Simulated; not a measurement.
The numbers below are computed, except where a source is named.
Pb, 82 electrons, occupied as [Xe] 4f14 5d10 6p2 7s2 (not the ground configuration). Code: a radial shooting solver on a logarithmic mesh with Libxc functionals. Model: scalar-relativistic Kohn-Sham, OLYP, spin-polarised, spherical densities, point nucleus; open shells are filled with parallel spins first (spin-orbit coupling, left out, can overturn this in heavy ions).

Unscreened Slater integrals over Kohn-Sham orbitals (eV). They are taken over the spin-up orbitals. Empty in this configuration: 6s.

\begin{tabular}{lr}
integral & value \\ \hline
F0(7s,7s) & 4.2369 \\
F0(7s,6p) & 5.1935 \\
G1(7s,6p) & 0.60545 \\
F0(7s,5d) & 5.5727 \\
G2(7s,5d) & 0.23870 \\
F0(7s,5p) & 5.6442 \\
G1(7s,5p) & 0.12156 \\
F0(7s,6s) & 5.3503 \\
G0(7s,6s) & 0.24269 \\
F0(6p,6p) & 8.8310 \\
F2(6p,6p) & 4.8051 \\
F0(6p,5d) & 10.872 \\
F2(6p,5d) & 3.4399 \\
G1(6p,5d) & 1.3679 \\
G3(6p,5d) & 1.1523 \\
F0(6p,5p) & 11.183 \\
F2(6p,5p) & 2.5798 \\
G0(6p,5p) & 0.43718 \\
G2(6p,5p) & 0.59089 \\
F0(6p,6s) & 9.7984 \\
G1(6p,6s) & 6.0165 \\
F0(5d,5d) & 19.181 \\
F2(5d,5d) & 10.022 \\
F4(5d,5d) & 6.6877 \\
F0(5d,5p) & 21.504 \\
F2(5d,5p) & 10.844 \\
G1(5d,5p) & 13.202 \\
G3(5d,5p) & 8.2161 \\
F0(5d,6s) & 13.385 \\
G2(5d,6s) & 2.8650 \\
F0(5p,5p) & 25.088 \\
F2(5p,5p) & 13.537 \\
F0(5p,6s) & 13.967 \\
G1(5p,6s) & 1.0805 \\
F0(6s,6s) & 11.333 \\
\end{tabular}

Derived for the open shells (J is the average intra-shell exchange parameter used in DFT+U). 6p: J = F2/5 = 0.9610 eV.

The calculation behind this needed 0.5 s of wall time on one thread (processor not recorded).
